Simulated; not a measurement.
```yaml
crystal:
  periodic: [false, false, false]
  atoms:
    - {symbol: C, position_ang: [-0.782046, -1.184642, 0.572327]}
    - {symbol: C, position_ang: [0.045650, 0.089270, 0.526821]}
    - {symbol: N, position_ang: [1.471839, -0.241025, 0.640598]}
    - {symbol: Si, position_ang: [-0.314154, 1.099663, -1.016730]}
    - {symbol: F, position_ang: [0.680908, 2.362556, -1.023258]}
    - {symbol: H, position_ang: [-0.577282, -1.822724, -0.293676]}
    - {symbol: H, position_ang: [-1.853311, -0.968127, 0.578803]}
    - {symbol: H, position_ang: [-0.538540, -1.757936, 1.470389]}
    - {symbol: H, position_ang: [-0.213506, 0.697399, 1.402392]}
    - {symbol: H, position_ang: [2.043089, 0.595434, 0.610285]}
    - {symbol: H, position_ang: [1.763389, -0.826366, -0.135009]}
    - {symbol: H, position_ang: [-0.004569, 0.289283, -2.226051]}
    - {symbol: H, position_ang: [-1.701066, 1.632314, -1.091994]}
basis:
  gaussian: {orbitals: def2-TZVPP}
hamiltonian: {xc: {name: B3LYP-D3}}
output: {forces: true}
```

```sh
$ dft run in.yaml --threads 4 --pin off --events-out ev --progress --plain --max-ram 10444MiB
```

Shortened log:

```
Error: YAML parse error: error: line 19 column 19: hamiltonian.xc: no functional is named "B3LYP-D3"; the names, which are not case-sensitive, are SVWN5, SPW92, PBE, PBE0, PBEsol, revPBE, revPBE0, RPBE, rPW86-PBE, HSE06, wPBEh, LC-wPBE, HISS, HF, BLYP, B3LYP, B3LYP5, BHLYP, CAM-B3LYP, r2SCAN, r2SCANh, r2SCAN0, r2SCAN50, B97, wB97, wB97X, wB97X-V, B97M-V, wB97M-V, B2PLYP, B2GP-PLYP, PBE0-DH, PBE-QIDH
17 | basis:
18 |   gaussian: {orbitals: def2-TZVPP}
19 | hamiltonian: {xc: {name: B3LYP-D3}}
20 | output: {forces: true}
```

**Question.** Something in this input is off. What?

**Answer.** The method's name isn't one that the program takes here. The program refused the input.

HSE06 is defined as in plane-wave codes.
